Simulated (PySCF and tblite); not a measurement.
Values are calculated unless marked as measured or tabulated.
System: C3H8O3SSi, numbered as in [CH3:1][S@@:2](=[O:3])[CH2:4][C:5](=[O:6])[O:7][SiH3:8].

For the rotation about the C5–O7 bond (torsion C4–C5–O7–Si8 from 165° to 398°, rising): electronic barrier 9.08 kcal/mol, zero-point change -0.38 kcal/mol, thermal and entropy terms at 400 K a further 0.43 kcal/mol (symmetry numbers apart). The minimum is C1, the saddle C1. Level: BHandHLYP/pcSseg-1 + D3(BJ) on GFN2-xTB stationary points, with GFN2-xTB thermal terms. Rates follow Eyring's equation with the number of equivalent paths and no tunnelling. (PySCF 2.14 with density fitting, tblite 0.8.)

Task: How many equivalent paths lead out of the minimum?

Result: 1: the symmetry number of the minimum is 1, that of the saddle displaced along its mode 1.

Task: Work out the rate at 400 K.

Result: ΔG‡ = 9.13 kcal/mol; k_B T/h = 8.3×10¹² s⁻¹; exp(−ΔG‡/RT) = 1×10⁻⁵; times 1 gives k = 8.6×10⁷ s⁻¹. Wigner's tunnelling factor for the 74i cm⁻¹ mode would be 1.00.

Run time: the run behind this (16 atoms in its input) took 78 s of wall time on one thread of Arm Neoverse V2, with a peak memory of 0.91 GiB. The host was shared, so the time is rough.
